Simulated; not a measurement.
A made-up structure of CH₄BFSi, singlet:

```json
{"atom": "B1", "x (Å)": "-0.6296", "y (Å)": "1.5165", "z (Å)": "-0.4269"}
{"atom": "C2", "x (Å)": "0.1127", "y (Å)": "0.7875", "z (Å)": "0.4641"}
{"atom": "Si3", "x (Å)": "0.2911", "y (Å)": "-0.9971", "z (Å)": "0.0891"}
{"atom": "F4", "x (Å)": "-0.5079", "y (Å)": "-1.3012", "z (Å)": "-1.2718"}
{"atom": "H5", "x (Å)": "-1.2760", "y (Å)": "2.0815", "z (Å)": "-1.2282"}
{"atom": "H6", "x (Å)": "0.8111", "y (Å)": "0.1844", "z (Å)": "0.6808"}
{"atom": "H7", "x (Å)": "1.7056", "y (Å)": "-1.3902", "z (Å)": "-0.1323"}
{"atom": "H8", "x (Å)": "-0.2947", "y (Å)": "-1.8591", "z (Å)": "1.1466"}
```

It is relaxed with PBE-D4/def2-SVP and then PBE0-D4/def2-TZVP. Atoms count as bonded within 1.22 times the sum of their covalent radii (H–H: 0.88 Å). The end point is not checked to be a true minimum.

Q: Does its bonding change? (A judgement: the text doesn't fix the answer.)

A: By the calculation: Yes. Formed: none; broken: Si3–H6.

Where it ends: The first stage lowers the energy by 3.09 eV in 12 steps. It ends as CH₄BFSi ([BH][CH][SiH2][F]):
```
8
angstrom
B -0.5333 1.4341 -0.4650
C 0.2392 0.6573 0.3573
Si 0.2535 -1.1371 -0.0133
F -0.6929 -1.3894 -1.2876
H -1.2133 2.0404 -1.2062
H 0.8371 0.9993 1.1962
H 1.6086 -1.6315 -0.3651
H -0.2864 -1.9509 1.1051
```

Labels in which every atom is bracketed show which atoms are joined, not bond orders.

For scale, one of the runs: PBE0-D4/def2-TZVP relaxation, 154 basis functions, launched by `dft run in.yaml --threads 2 --pin off --events-out ev --progress --plain --max-ram 4352MiB`. Hardware: 2 CPU threads of an Arm Neoverse V1, shared host. Wall time about 29 s.
